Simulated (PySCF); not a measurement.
In(H)2(Me)(HOMe) (C₂H₉InO), SMILES CO.[CH3][InH2] (of its parts, which are bonded in the computed structure), neutral, multiplicity 1.

Geometry: PBE0-D3(BJ)/def2-SVP. The structure was generated by enumeration; whether it is a known compound was not checked. The def2 effective core potentials stand for the cores of In; spin–orbit coupling is left out.

Two levels are set side by side: PBE/def2-TZVP (PySCF) and CAM-B3LYP/def2-TZVP (PySCF). Same geometry, gas phase. Differences are taken from unrounded values.

| quantity | CAM-B3LYP | PBE | PBE minus CAM-B3LYP |
|---|---|---|---|
| orbital gap (eV) | 8.60 | 4.61 | -3.99 |
| highest occupied level (eV) | -8.28 | -5.82 | 2.46 |
| lowest empty level (eV) | 0.33 | -1.20 | -1.53 |
| dipole moment (D) | 3.67 | 3.57 | -0.10 |
| mean polarisability (bohr³) | 70.9 | 74.8 | 3.9 |

PBE's occupied levels lie high since its potential decays too fast outside the molecule; exact exchange lowers them and widens the gap. PBE's more diffuse valence density responds more strongly to a field. Differences between two approximate levels are no errors against the true value.

Rough cost on one machine, each run with all the roots and properties that it gave: CAM-B3LYP against PBE within a factor of 2.
